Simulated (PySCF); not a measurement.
Substituent effects on chemical shifts

Parent skeleton `[O:1]=[S:2]1(=[O:3])[CH:4]=[CH:5][CH2:6][CH2:7]1`; one hydrogen on atom 5 is replaced by X. Hydrogens on one atom are averaged.

- coordinates at the GFN2-xTB level
- shieldings: GIAO PBE0/pcSseg-1
- run in PySCF 2.14.0 with density-fitted response routines
- one conformer, no solvent, non-relativistic, equivalent nuclei averaged

Scale: H2O for 17O (σ = 336.08 ppm); 33S (σ = 503.73 ppm) vs CS2; 13C (σ = 186.93 ppm), 1H (σ = 31.72 ppm) against TMS (reference shieldings calculated alike).

Parent (X = H): O1/O3 248.1, S2 350.8, C4 144.5, C5 142.4, C6 29.2, C7 54.1, H(C4) 6.88, H(C6) 2.81, H(C7) 2.89 ppm. Effects are Δδ = δ(X) − δ(H), positive for deshielding.

(1) Order these by the shift of H(C4), most shielded first.
A. X = CH2F
B. X = F
C. X = N(SiH3)2
D. X = CHO

(2) Order these by the shift of O1/O3, most shielded first.
A. X = CH2F
B. X = N(SiH3)2
C. X = F

Results:

(1) C (-1.12 ppm), B (-0.36 ppm), A (+0.12 ppm), D (+0.52 ppm).

(2) B (-7.8 ppm), A (-2.0 ppm), C (+6.1 ppm).

Experimental scales use liquid or dissolved standards, which lie at an offset from isolated H2O (liquid H2O: subtract about 36 ppm).

Cost: 5 timed runs behind this (PBE0/pcSseg-1 NMR shielding; inputs of 13 to 21 atoms) needed 18 s to 1.9 min of wall time each (median 55 s), on one thread of Intel Xeon at 2.5 GHz (where recorded). Some hosts were shared with other jobs, which can slow a run.
